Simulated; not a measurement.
Species: H8O20Si8 (charge 0, multiplicity 1).

Level of theory: PBE0-D3(BJ)/def2-SVPD // B3LYP-D3(BJ)/def2-SVP.

Input:
```yaml
crystal:
  periodic: [false, false, false]
  atoms:
    - { symbol: Si, position_ang: [1.532967, 1.506122, 1.629056] }
    - { symbol: Si, position_ang: [1.642421, 1.562111, -1.505539] }
    - { symbol: Si, position_ang: [1.500687, -1.633046, 1.558162] }
    - { symbol: Si, position_ang: [1.607751, -1.56171, -1.567746] }
    - { symbol: Si, position_ang: [-1.607774, 1.561715, 1.567744] }
    - { symbol: Si, position_ang: [-1.500692, 1.633057, -1.558169] }
    - { symbol: Si, position_ang: [-1.642443, -1.562097, 1.505537] }
    - { symbol: Si, position_ang: [-1.532977, -1.506116, -1.629058] }
    - { symbol: O, position_ang: [-2.067887, -1.652661, -0.080084] }
    - { symbol: O, position_ang: [-1.658033, 0.075625, -2.062546] }
    - { symbol: O, position_ang: [-1.814845, -0.004494, 2.002896] }
    - { symbol: O, position_ang: [-2.020973, 1.759378, -0.011005] }
    - { symbol: O, position_ang: [0.028739, -1.98426, -1.730512] }
    - { symbol: O, position_ang: [-0.086377, -2.046475, 1.664216] }
    - { symbol: O, position_ang: [0.086365, 2.046509, -1.664231] }
    - { symbol: O, position_ang: [-0.028757, 1.984236, 1.730514] }
    - { symbol: O, position_ang: [2.020966, -1.759366, 0.010996] }
    - { symbol: O, position_ang: [1.814799, 0.004505, -2.002894] }
    - { symbol: O, position_ang: [1.658059, -0.075617, 2.062544] }
    - { symbol: O, position_ang: [2.067866, 1.652684, 0.080079] }
    - { symbol: O, position_ang: [2.390536, 2.464563, 2.640896] }
    - { symbol: H, position_ang: [3.348779, 2.362552, 2.630972] }
    - { symbol: O, position_ang: [2.565534, 2.546078, -2.432205] }
    - { symbol: H, position_ang: [3.395687, 2.174717, -2.751598] }
    - { symbol: O, position_ang: [2.420013, -2.645133, 2.457493] }
    - { symbol: H, position_ang: [2.108105, -2.832771, 3.350029] }
    - { symbol: O, position_ang: [2.57039, -2.449021, -2.547657] }
    - { symbol: H, position_ang: [2.533203, -3.406944, -2.446759] }
    - { symbol: O, position_ang: [-2.570393, 2.449048, 2.547655] }
    - { symbol: H, position_ang: [-2.53314, 3.406973, 2.446802] }
    - { symbol: O, position_ang: [-2.420024, 2.645119, -2.457522] }
    - { symbol: H, position_ang: [-2.108084, 2.832752, -3.350048] }
    - { symbol: O, position_ang: [-2.565551, -2.546085, 2.432184] }
    - { symbol: H, position_ang: [-3.39572, -2.174758, 2.751575] }
    - { symbol: O, position_ang: [-2.39058, -2.46453, -2.640896] }
    - { symbol: H, position_ang: [-3.348817, -2.362461, -2.630984] }
basis:
  gaussian: { orbitals: def2-svpd }
hamiltonian:
  xc: pbe0
  dispersion: d3bj
output:
  orbitals: { seedname: orb }
  forces: true
scf:
  lower_state_search: light
magnetization:
  spin_polarized: false
```

Output:

```
Functional definition: PBE0
6172 factors; their error is unknown
mean field evaluation 1: about -103955.4840 eV, gradient 2.0e2 eV
mean field evaluation 2: about -103894.9750 eV, gradient 2.7e2 eV
mean field evaluation 4: about -104018.5169 eV, gradient 1.1e1 eV
mean field evaluation 8: about -104018.7154 eV, gradient 1.5e-1 eV
mean field evaluation 16: about -104019.3459 eV, gradient 2.2e-3 eV
mean field -104019.34585138 eV, -3822.6404531933 hartree, gradient 1.6e-5 eV, S^2 0.000000; 0 other end points of the search recorded, 0 dependent functions left out
reference -104019.34594253 eV, -3822.6404565430 hartree; 140, 140 occupied and 576, 576 virtual orbitals, 6172 factors
Total energy: -104021.04689059 eV, -3822.7029652313 hartree
Atom 0 at     1.532967     1.506122     1.629056 Å, force    -0.198386    -0.195529    -0.201846 eV/Å
Atom 1 at     1.642421     1.562111    -1.505539 Å, force    -0.216025    -0.186247     0.204640 eV/Å
Atom 2 at     1.500687    -1.633046     1.558162 Å, force    -0.171134     0.217653    -0.200598 eV/Å
Atom 3 at     1.607751    -1.561710    -1.567746 Å, force    -0.191454     0.217247     0.194489 eV/Å
Atom 4 at    -1.607774     1.561715     1.567744 Å, force     0.191467    -0.217163    -0.194587 eV/Å
Atom 5 at    -1.500692     1.633057    -1.558169 Å, force     0.171145    -0.217660     0.200573 eV/Å
Atom 6 at    -1.642443    -1.562097     1.505537 Å, force     0.216024     0.186263    -0.204773 eV/Å
Atom 7 at    -1.532977    -1.506116    -1.629058 Å, force     0.198328     0.195556     0.201832 eV/Å
Atom 8 at    -2.067887    -1.652661    -0.080084 Å, force     0.011372    -0.052565     0.009529 eV/Å
Atom 9 at    -1.658033     0.075625    -2.062546 Å, force    -0.046718    -0.003164    -0.001316 eV/Å
Atom 10 at    -1.814845    -0.004494     2.002896 Å, force    -0.065881     0.023106     0.011856 eV/Å
Atom 11 at    -2.020973     1.759378    -0.011005 Å, force    -0.016763     0.059860    -0.009056 eV/Å
Atom 12 at     0.028739    -1.984260    -1.730512 Å, force    -0.017912    -0.016243    -0.070536 eV/Å
Atom 13 at    -0.086377    -2.046475     1.664216 Å, force    -0.012051    -0.030278     0.049531 eV/Å
Atom 14 at     0.086365     2.046509    -1.664231 Å, force     0.011986     0.030315    -0.049471 eV/Å
Atom 15 at    -0.028757     1.984236     1.730514 Å, force     0.017948     0.016257     0.070531 eV/Å
Atom 16 at     2.020966    -1.759366     0.010996 Å, force     0.016732    -0.059881     0.009182 eV/Å
Atom 17 at     1.814799     0.004505    -2.002894 Å, force     0.065855    -0.023200    -0.011837 eV/Å
Atom 18 at     1.658059    -0.075617     2.062544 Å, force     0.046702     0.003138     0.001316 eV/Å
Atom 19 at     2.067866     1.652684     0.080079 Å, force    -0.011329     0.052541    -0.009450 eV/Å
Atom 20 at     2.390536     2.464563     2.640896 Å, force     0.236819    -0.070661    -0.060324 eV/Å
Atom 21 at     3.348779     2.362552     2.630972 Å, force    -0.228830     0.055442     0.043941 eV/Å
Atom 22 at     2.565534     2.546078    -2.432205 Å, force     0.187312    -0.153695    -0.064458 eV/Å
Atom 23 at     3.395687     2.174717    -2.751598 Å, force    -0.176434     0.138434     0.062018 eV/Å
Atom 24 at     2.420013    -2.645133     2.457493 Å, force    -0.139135    -0.018093     0.205167 eV/Å
Atom 25 at     2.108105    -2.832771     3.350029 Å, force     0.123149     0.023056    -0.203390 eV/Å
Atom 26 at     2.570390    -2.449021    -2.547657 Å, force    -0.062206    -0.236488     0.077364 eV/Å
Atom 27 at     2.533203    -3.406944    -2.446759 Å, force     0.048271     0.229510    -0.059960 eV/Å
Atom 28 at    -2.570393     2.449048     2.547655 Å, force     0.062211     0.236453    -0.077368 eV/Å
Atom 29 at    -2.533140     3.406973     2.446802 Å, force    -0.048289    -0.229507     0.059934 eV/Å
Atom 30 at    -2.420024     2.645119    -2.457522 Å, force     0.139132     0.018111    -0.205140 eV/Å
Atom 31 at    -2.108084     2.832752    -3.350048 Å, force    -0.123179    -0.023027     0.203365 eV/Å
Atom 32 at    -2.565551    -2.546085     2.432184 Å, force    -0.187270     0.153661     0.064510 eV/Å
Atom 33 at    -3.395720    -2.174758     2.751575 Å, force     0.176474    -0.138399    -0.062047 eV/Å
Atom 34 at    -2.390580    -2.464530    -2.640896 Å, force    -0.236753     0.070665     0.060319 eV/Å
Atom 35 at    -3.348817    -2.362461    -2.630984 Å, force     0.228821    -0.055469    -0.043941 eV/Å
Dipole moment:     0.000024    -0.000006     0.000044 e Å
```
